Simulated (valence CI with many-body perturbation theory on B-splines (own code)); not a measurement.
Energy levels of No³⁸⁺

Level of theory: valence CI with perturbative core correlation (CI+MBPT): four valence electrons over a frozen Dirac-Fock core [Kr] 4d10 4f14, a basis of 11 s, 11 p, 9 d, 7 f, 5 g, 2 h, 1 i functions for each j, with the one-electron correlation potential Σ1, the two-electron term Σ2, the three-electron term Σ3, Breit, model QED; selected CI, second order for the rest (own B-spline code, finite nucleus).

No measured spectrum was set against this ion. As an estimate, large intervals hold to a few tenths of a per cent, small ones and those within an open d or f shell to about a per cent. The list stops below the first excitations out of the core.

Levels 1 to 5 of 5, with energies above the lowest level, (5s^2 5p1/2^2) J=0. "Leading %" is the weight of the configuration and term that name the level; weights of strongly mixed levels are sums over their largest components and can fall short. In the jj column 3d3/2^4 stands for four electrons in 3d with j = 3/2. Lifetimes count E1, E2, E3, M1 and M2 decay at the calculated energies, and are blank where another channel may lead or the interval is too uncertain; long ones can be off by a factor of two.

```tsv
No.	Configuration	Term	J	E (cm⁻¹)	Leading %	Second component	Lifetime	g	Leading jj
1	5s²5p²	³P	0	0	68	31 % 5s²5p² ¹S			5s^2 5p1/2^2 (100 %)
2	5s²5p²	³P	1	1118300	100		64.0 ns	1.498	5s^2 5p1/2 5p3/2 (100 %)
3	5s²5p²	¹D	2	1143100	65	35 % 5s²5p² ³P	310 ns	1.170	5s^2 5p1/2 5p3/2 (100 %)
4	5s5p³	³P°	2	1832400	48	27 % 5s5p³ ⁵S°	30.8 ps	1.530	5s 5p1/2^2 5p3/2 (98 %)
5	5s5p³	³D°	1	1915300	32	29 % 5s5p³ ¹P°	1.01 ps	1.115	5s 5p1/2^2 5p3/2 (97 %)
```

The ionisation energy to 5s²5p ²P°1/2 of the next ion comes out as 1521.4 eV (NIST: 1500 ± 70 eV (theoretical)). All 5 levels together are meant to be complete up to 2205300 cm⁻¹.

The calculation behind this took 82 s of wall time on one thread of Arm Neoverse V2. The host was shared with other jobs, which can slow a run.
